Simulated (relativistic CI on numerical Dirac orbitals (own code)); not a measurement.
## Inner-shell lines of Rf⁸⁹⁺

Calculated at this level of theory: Dirac-Coulomb-Breit CI, separate exchange-only KLI orbitals for each configuration, model QED, unscaled Slater integrals (own radial code, finite nucleus).

Configurations in the expansion (outside the closed core 1s2 2s2): 2p6 3s2 3p3, 2p5 3s2 3p3 3d, 2p5 3s2 3p3 4s, 2p5 3s2 3p3 4d, 2p6 3s 3p4, 2p5 3s 3p4 4s. Levels of other configurations are missing.

The table holds the strongest lines. The upper levels have an inner-shell vacancy. Auger decay, open to those above the ionisation limit, is not computed, and radiative decays to configurations outside the model are missing too. Absolute energies can be off by a few tenths of a per cent, so close lines can change order. LS names give the leading component, which can be well under half, for lower levels too. Brackets number the levels in order of energy.

| λ (Å) | Upper | Lower | A (s⁻¹) | gA (s⁻¹) |
| --- | --- | --- | --- | --- |
| 0.658493 | 2p5 3s2 3p3 3d 4P_5/2 [90] | 2p6 3s2 3p3 4S°_3/2 [2] | 4.78e+15 | 2.87e+16 |
| 0.657865 | 2p5 3s2 3p3 3d 2D_5/2 [37] | 2p6 3s2 3p3 2P°_3/2 [1] | 6.13e+15 | 3.68e+16 |
| 0.657664 | 2p5 3s2 3p3 3d 2P_3/2 [38] | 2p6 3s2 3p3 2P°_3/2 [1] | 1.04e+16 | 4.16e+16 |
| 0.657592 | 2p5 3s2 3p3 3d 2F_7/2 [104] | 2p6 3s2 3p3 2D°_5/2 [3] | 3.55e+15 | 2.84e+16 |
| 0.657591 | 2p5 3s2 3p3 3d 2D_5/2 [138] | 2p6 3s2 3p3 2P°_3/2 [8] | 6.73e+15 | 4.04e+16 |
| 0.657246 | 2p5 3s2 3p3 3d 2D_3/2 [113] | 2p6 3s2 3p3 2P°_1/2 [4] | 9.77e+15 | 3.91e+16 |
| 0.657087 | 2p5 3s2 3p3 3d 2D_5/2 [108] | 2p6 3s2 3p3 2D°_5/2 [3] | 8.67e+15 | 5.20e+16 |
| 0.656978 | 2p5 3s2 3p3 3d 4P_3/2 [105] | 2p6 3s2 3p3 4S°_3/2 [2] | 8.65e+15 | 3.46e+16 |
| 0.656971 | 2p5 3s2 3p3 3d 2P_3/2 [109] | 2p6 3s2 3p3 2D°_5/2 [3] | 7.19e+15 | 2.88e+16 |
| 0.656715 | 2p5 3s2 3p3 3d 2P_3/2 [140] | 2p6 3s2 3p3 2P°_3/2 [8] | 9.69e+15 | 3.88e+16 |
| 0.65583 | 2p5 3s2 3p3 3d 2F_7/2 [115] | 2p6 3s2 3p3 2D°_5/2 [3] | 2.93e+15 | 2.34e+16 |
| 0.655778 | 2p5 3s2 3p3 3d 2D_5/2 [144] | 2p6 3s2 3p3 2P°_3/2 [8] | 3.61e+15 | 2.17e+16 |
| 0.483138 | 2p5 3s2 3p3 3d 2D_3/2 [219] | 2p6 3s2 3p3 2P°_3/2 [1] | 7.05e+15 | 2.82e+16 |
| 0.483107 | 2p5 3s2 3p3 3d 2F_7/2 [343] | 2p6 3s2 3p3 2D°_5/2 [3] | 5.80e+15 | 4.64e+16 |
| 0.483003 | 2p5 3s2 3p3 3d 4P_3/2 [338] | 2p6 3s2 3p3 4S°_3/2 [2] | 5.97e+15 | 2.39e+16 |
| 0.483 | 2p5 3s2 3p3 3d 2D_5/2 [220] | 2p6 3s2 3p3 2P°_3/2 [1] | 7.51e+15 | 4.51e+16 |
| 0.482909 | 2p5 3s2 3p3 3d 2F_5/2 [341] | 2p6 3s2 3p3 4S°_3/2 [2] | 3.54e+15 | 2.12e+16 |
| 0.48256 | 2p5 3s2 3p3 3d 2D_5/2 [349] | 2p6 3s2 3p3 2D°_5/2 [3] | 4.18e+15 | 2.51e+16 |
| 0.48225 | 2p5 3s2 3p3 3d 2D_5/2 [420] | 2p6 3s2 3p3 2P°_3/2 [8] | 7.65e+15 | 4.59e+16 |
| 0.482167 | 2p5 3s2 3p3 3d 2D_3/2 [421] | 2p6 3s2 3p3 2P°_3/2 [8] | 7.53e+15 | 3.01e+16 |

The calculation behind this needed 1 s (wall time) on one thread (processor not recorded).
